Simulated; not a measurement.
The same isomerisation along the group B, Al, Ga.

Gas-phase electronic energies from the program, PBE0-D4/def2-TZVP geometries. CCSD(T)/CBS adds triple-zeta CCSD(T) − MP2 to the extrapolated MP2 energy (def2 sets, frozen cores). Functionals use def2-TZVPP. B3LYP here is the variant with VWN-RPA as its local correlation; programs differ in this. For Ga outer-core shells are correlated without core-valence functions, which leaves a few kJ/mol of doubt a bond. Scalar relativity is left out up to krypton.

```tsv
reaction	HF/CBS(def2) (kcal/mol)	MP2/CBS(def2) (kcal/mol)	B3LYP-D4 (kcal/mol)	ωB97X-V (kcal/mol)
`B1C[SiH2]C1` → `CC1B[SiH2]1`	40.8	39.0	35.7	39.0
`[CH2]1[AlH][CH2][SiH2]1` → `C[CH]1[AlH][SiH2]1`	40.0	40.7	37.2	38.6
`[CH2]1[SiH2][CH2][GaH]1` → `C[CH]1[SiH2][GaH]1`	34.0	35.1	30.6	33.0
```

Question: Give the CCSD(T)/CBS values in the same order. (Best estimate.)

Answer: the program gave: 37.4, 38.4, 33.1 kcal/mol.

Largest T1 diagnostic: 0.013, for `C[CH]1[SiH2][GaH]1`.

Wall-clock times of runs on species here: CCSD(T)/def2-TZVPP single point (6 runs), 77 s to 9.8 min each. They ran on 2 to 4 threads of various Arm Neoverse and Intel Xeon processors (where recorded). Some shared hosts; development build.
